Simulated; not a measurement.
All-electron atom: Fm LXIII in [Kr] 4d2 (the NIST ground configuration).

All-electron calculation, scalar-relativistic Kohn-Sham, LDA (Slater exchange, VWN5 correlation), spin-polarised, spherical densities, finite nucleus; open shells are filled with parallel spins first (spin-orbit coupling, left out, can overturn this in heavy ions); Fermi nuclear charge, rms radius 5.89 fm (estimated from 0.836 A^(1/3) + 0.57 fm). Program: a radial shooting solver on a logarithmic mesh with Libxc functionals.

Energy parts (hartree):
part                       energy
total                 -31488.6119
kinetic                39131.7583
electron-nucleus      -75660.8401
Hartree                 5420.8400
exchange-correlation    -380.3701

Orbitals (lengths in bohr, moments of r in powers of bohr; r(max) is where P^2 peaks):
| orbital | occ. | eigenvalue (hartree) | <1/r> | <r^4> | r(max) |
|---|---|---|---|---|---|
| 1s up | 1 | -5371.230 | 143.6 | 1.242e-07 | 0.006927 |
| 1s down | 1 | -5371.224 | 143.6 | 1.242e-07 | 0.006927 |
| 2s up | 1 | -1147.329 | 33.95 | 0.00001619 | 0.04227 |
| 2s down | 1 | -1147.203 | 33.95 | 0.00001619 | 0.04227 |
| 2p up | 3 | -949.3565 | 26.93 | 0.00001614 | 0.03707 |
| 2p down | 3 | -949.2425 | 26.93 | 0.00001614 | 0.03707 |
| 3s up | 1 | -392.7458 | 12.56 | 0.0005408 | 0.1197 |
| 3s down | 1 | -392.6562 | 12.56 | 0.0005403 | 0.1197 |
| 3p up | 3 | -338.2462 | 10.63 | 0.0006741 | 0.1243 |
| 3p down | 3 | -338.1482 | 10.64 | 0.0006732 | 0.1243 |
| 3d up | 5 | -298.2853 | 9.757 | 0.0005102 | 0.1016 |
| 3d down | 5 | -298.1632 | 9.758 | 0.0005096 | 0.1016 |
| 4s up | 1 | -185.6618 | 6.033 | 0.007776 | 0.2542 |
| 4s down | 1 | -185.3443 | 6.033 | 0.007779 | 0.2542 |
| 4p up | 3 | -165.6661 | 5.310 | 0.01003 | 0.2705 |
| 4p down | 3 | -165.3533 | 5.308 | 0.01004 | 0.2705 |
| 4d up | 2 | -149.7805 | 4.919 | 0.01020 | 0.2654 |
| 4d down | 0 | -149.4659 | 4.918 | 0.01022 | 0.2654 |

The highest occupied level is 4d up at -4075.7 eV. The spin density at the nucleus is -157.8 e/bohr^3 (1s -22.4, 2s -104.0, 3s -25.2, 4s -6.2). For comparison, the ionisation energy in NIST's Atomic Spectra Database is 4160 eV (theoretical). In exact Kohn-Sham theory the highest level is minus the ionisation energy, but local and semilocal functionals leave it too shallow, through self-interaction and a potential that decays too fast; potentials with the right tail come closer.

Timing: the calculation behind this took 0.18 s on one thread (processor not recorded).
